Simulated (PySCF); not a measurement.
## Ionisation energy of Th(81+) by level of theory

Th(81+) [He] 2s2 2p5 [2p1/2^2 2p3/2^3, M_J = 3/2] → Th(82+) [He] 2s2 2p4 [2p1/2^2 2p3/2^2, M_J = 2], as a difference of total energies. All numbers are calculated (PySCF 2.14, the two-component X2C-1e Hamiltonian, in an even-tempered Gaussian basis (16 s from 76 bohr⁻², ratio 2.4; 13 p from 99 bohr⁻², ratio 2.4; 5 d from 330 bohr⁻², ratio 2.6; 4 f from 500 bohr⁻², ratio 2.6)). Correlated levels: nothing frozen; the 20 highest virtual spinors dropped. "Screened" scales the spin-orbit matrix elements by Boettger's factors to mimic the two-electron term; Breit and QED terms are absent.

```csv
method,ionisation energy (eV)
GHF (spin-free),25447.0
GMP2 (spin-free),25448.8
GHF (screened spin-orbit),24510.3
GMP2 (screened spin-orbit),24512.1
```

For this ion Breit and QED terms and the two-electron picture change, all absent here, outweigh the correlation shift from GHF to GMP2.

The spin-free rows relax to the high-spin LS determinant and lack the spin-orbit shift.

The labels give the starting determinants; with spin-orbit coupling the two ends relaxed to ⟨J²⟩ = 3.75, ⟨L²⟩ = 2.06, ⟨S²⟩ = 0.81 and ⟨J²⟩ = 6.00, ⟨L²⟩ = 3.35, ⟨S²⟩ = 1.39.

For comparison: 24480 ± 160 eV (theoretical estimate listed by NIST; NIST Atomic Spectra Database, ionization energies).
